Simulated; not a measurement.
Reactions of C2H8SeSi, SMILES `CC[SiH2][SeH]`.

Gas-phase electronic energies from the program, PBE0-D4/def2-TZVP geometries. CCSD(T)/CBS is the MP2 limit (def2-TZVPP, def2-QZVPP) plus CCSD(T) − MP2 in def2-TZVPP, frozen cores. This one scheme is used for every species. Double bonds are as drawn, so ΔE can hold a change between cis and trans. DFT in def2-TZVPP. Elements past krypton have def2 core potentials. For Br, Ga, Ge, I, Se outer-core shells are correlated without core-valence functions, which leaves a few kJ/mol of doubt a bond. Scalar relativity is left out up to krypton. One conformer a species, not always the lowest.

| reaction | r2SCAN-D4 (kJ/mol) | B2PLYP (kJ/mol) |
| --- | --- | --- |
| `CC[SiH2][SeH]` + HI → `CC[SiH2]I` + H₂Se | -25 | -26 |
| `CC[SiH2][SeH]` + `[CH3][Zn][CH]=N` → `N=C[SiH2][SeH]` + `C[CH2][Zn][CH3]` | 14 | 12 |
| `CC[SiH2][SeH]` + `CCBr` → `CCCCBr` + `[SiH3][SeH]` | 39 | 37 |
| `CC[SiH2][SeH]` + `OPO` → `OP(O)[SeH]` + `CC[SiH3]` | 28 | 35 |
| `CC[SiH2][SeH]` + `NBF` → `NB(F)[SeH]` + `CC[SiH3]` | 17 | 19 |
| `CC[SiH2][SeH]` + `NBN` → `CCNBN` + `[SiH3][SeH]` | 67 | 63 |
| `CC[SiH2][SeH]` + `C[O][GaH2]` → `C[O][GaH][SeH]` + `CC[SiH3]` | -42 | -45 |
| `CC[SiH2][SeH]` + `[F][Zn][CH2][SiH3]` → `[SiH3]C[SiH2][SeH]` + `C[CH2][Zn][F]` | 11 | 12 |
| `CC[SiH2][SeH]` + `C#[C][Ge]([F])([F])[O]C` → `C[O][Ge]([F])([F])[SeH]` + `C#C[SiH2]CC` | -23 | -20 |
| `CC[SiH2][SeH]` + `C/C=C\F` → `C/C=C(\F)[SeH]` + `CC[SiH3]` | 108 | 107 |

**Question.** Give the CCSD(T)/CBS values in the same order. (An estimate is asked.)

**Answer.** Computed: -27, 13, 36, 41, 22, 67, -42, 12, -14, 113 kJ/mol.

Largest T1 diagnostic: 0.015, for `[F][Zn][CH2][SiH3]`.

Wall-clock times of runs on species here (2 to 14 atoms): PBE0-D4/def2-TZVPP single point (27 runs), 0.35 to 20 s each on 2 to 4 threads, plus one NVIDIA H100 GPU for 3 of the runs; PBE0-D4/def2-TZVP vibrational analysis (17 runs), 3.6 s to 2.7 min each on 2 to 4 threads, plus one NVIDIA H100 GPU for 3 of the runs. They ran on various AMD EPYC, Arm Neoverse and Intel Xeon processors (where recorded). Some hosts and some GPUs were shared, and the program was a development build.
